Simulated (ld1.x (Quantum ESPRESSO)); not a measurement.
**Cutoff test, rhodium, PAW**

* Element: Rh (Z = 45)
* Generator: ld1.x (Quantum ESPRESSO) 7.5
* Type: PAW
* Functional: LDA (PZ)
* Relativity: scalar-relativistic
* Frozen core: [Kr]
* Valence charge: 9
* Reference configuration: 4d8.5 5s0.5 5p0
* Partial waves: 5s (bound): rcut 2.15, rcutus 2.90 bohr; 5s channel at 0.6 Ry: rcut 2.15, rcutus 2.90 bohr; 5p (bound, empty): rcut 3.65, rcutus 4.10 bohr; 5p channel at 0.3 Ry: rcut 3.65, rcutus 4.10 bohr; 4d (bound): rcut 1.65, rcutus 2.10 bohr; 4d channel at 2.05 Ry: rcut 1.65, rcutus 2.10 bohr
* Local potential: all-electron potential smoothed inside 1.60 bohr (lloc = -2)
* Core correction: Bessel-smoothed model core, default radius (core density twice the valence density)
* Augmentation charge: BESSEL, radius 1.35 bohr

The pseudo-atom Hamiltonian at the reference potential is diagonalised in spherical Bessel functions j_l(qr) that vanish at 20 bohr, with q² up to the cutoff. All-electron valence levels (Ry): 5s -0.3025, 5p -0.0534, 4d -0.3632.

Problem. How do the lowest levels (Ry) of each channel move with the cutoff, and are there ghosts?

Solution.

| cutoff (Ry) | s #1 | s #2 | p #1 | d #1 | f #1 | f #2 | Σ f·Δε (mRy) |
| --- | --- | --- | --- | --- | --- | --- | --- |
| 8 | -0.3025 | 0.0157 | -0.0533 | -0.1713 | 0.1118 | 0.2395 | 1631.3 |
| 12 | -0.3025 | 0.0157 | -0.0533 | -0.3115 | 0.1118 | 0.2395 | 440.2 |
| 15 | -0.3025 | 0.0157 | -0.0533 | -0.3401 | 0.1118 | 0.2395 | 197.1 |
| 21 | -0.3025 | 0.0157 | -0.0533 | -0.3615 | 0.1118 | 0.2395 | 14.7 |
| 25 | -0.3025 | 0.0157 | -0.0533 | -0.3627 | 0.1118 | 0.2395 | 4.7 |
| 35 | -0.3025 | 0.0157 | -0.0533 | -0.3630 | 0.1118 | 0.2395 | 1.9 |
| 40 | -0.3025 | 0.0157 | -0.0533 | -0.3632 | 0.1118 | 0.2395 | 0.6 |
| 50 | -0.3025 | 0.0157 | -0.0533 | -0.3632 | 0.1118 | 0.2395 | 0.3 |
| 400 | -0.3025 | 0.0157 | -0.0533 | -0.3633 | 0.1118 | 0.2395 | 0.0 |

Result: no extra level below or beside the all-electron valence levels (s, p, d, f tested); 10 mRy is reached at 25 Ry and 1 mRy at 40 Ry.

Test run stopped at test 7 of 9 (negative rho), 2 before it not solved.

Cost: the run behind this took 2.5 s of wall time on one thread (processor not recorded).
